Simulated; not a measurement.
Input (revPBE/def2-TZVPD):

Input:
```yaml
crystal:
  periodic: [false, false, false]
  atoms:
    - {symbol: C, position_ang: [-1.91608611, 0.12897384, -0.02406549]}
    - {symbol: C, position_ang: [-0.50380251, 0.39037886, 0.45132899]}
    - {symbol: C, position_ang: [0.44953672, -0.23011568, -0.25094355]}
    - {symbol: C, position_ang: [1.93122570, -0.12686495, 0.02827151]}
    - {symbol: H, position_ang: [-1.99758564, -0.55324551, -0.90801092]}
    - {symbol: H, position_ang: [-2.42411750, 1.06593423, -0.29487500]}
    - {symbol: H, position_ang: [-2.53012608, -0.30912531, 0.77615479]}
    - {symbol: H, position_ang: [0.21165144, -0.88898661, -1.12039148]}
    - {symbol: H, position_ang: [2.08760298, 0.53074106, 0.88802795]}
    - {symbol: H, position_ang: [2.49710396, 0.28338008, -0.82412359]}
    - {symbol: H, position_ang: [2.39022800, -1.10293036, 0.25566948]}
basis:
  gaussian:
    orbitals: def2-TZVPD
hamiltonian:
  xc: {name: revPBE}
total_charge: -1
output: {forces: true}
```

End of the output:

```
WARN dft: RAYON_NUM_THREADS=4 ignored (pool sized by the plan → 4); use --threads N
Functional definition: revPBE
integrals: 0.09 GiB planned
1053 factors; their error is unknown
mean field: 0.93 GiB planned
mean field evaluation 1: about -4251.1703 eV, gradient 5.9e1 eV
mean field evaluation 2: about -4149.0842 eV, gradient 1.6e2 eV
mean field evaluation 4: about -4260.0266 eV, gradient 1.6e1 eV
mean field evaluation 8: about -4260.6784 eV, gradient 2.7e-1 eV
mean field evaluation 16: about -4260.6338 eV, gradient 8.8e-3 eV
mean field -4260.63383289 eV, -156.5754053973 hartree, gradient 1.4e-5 eV, S^2 0.000000; 0 other end points of the search recorded, 0 dependent functions left out
the calculation of the forces begins
reference -4260.63389648 eV, -156.5754077342 hartree; 16, 16 occupied and 195, 195 virtual orbitals, 1053 factors
Total energy: -4260.63389648 eV, -156.5754077342 hartree
Atom 0 at    -1.916086     0.128974    -0.024065 Å, force     0.014246     0.114272     0.148120 eV/Å
Atom 1 at    -0.503803     0.390379     0.451329 Å, force    -0.309889     0.102299     0.100667 eV/Å
Atom 2 at     0.449537    -0.230116    -0.250944 Å, force     0.406927    -0.017717     0.017531 eV/Å
Atom 3 at     1.931226    -0.126865     0.028272 Å, force    -0.035347    -0.019452    -0.028473 eV/Å
Atom 4 at    -1.997586    -0.553246    -0.908011 Å, force     0.012493    -0.173690    -0.221759 eV/Å
Atom 5 at    -2.424117     1.065934    -0.294875 Å, force    -0.152198     0.236613    -0.061324 eV/Å
Atom 6 at    -2.530126    -0.309125     0.776155 Å, force    -0.178267    -0.101525     0.202051 eV/Å
Atom 7 at     0.211651    -0.888987    -1.120391 Å, force    -0.090973    -0.171730    -0.229482 eV/Å
Atom 8 at     2.087603     0.530741     0.888028 Å, force     0.070454     0.182885     0.241773 eV/Å
Atom 9 at     2.497104     0.283380    -0.824124 Å, force     0.145100     0.103323    -0.224208 eV/Å
Atom 10 at     2.390228    -1.102930     0.255669 Å, force     0.117454    -0.255277     0.055105 eV/Å
Dipole moment:     0.188427    -0.244216    -0.294891 e Å
```
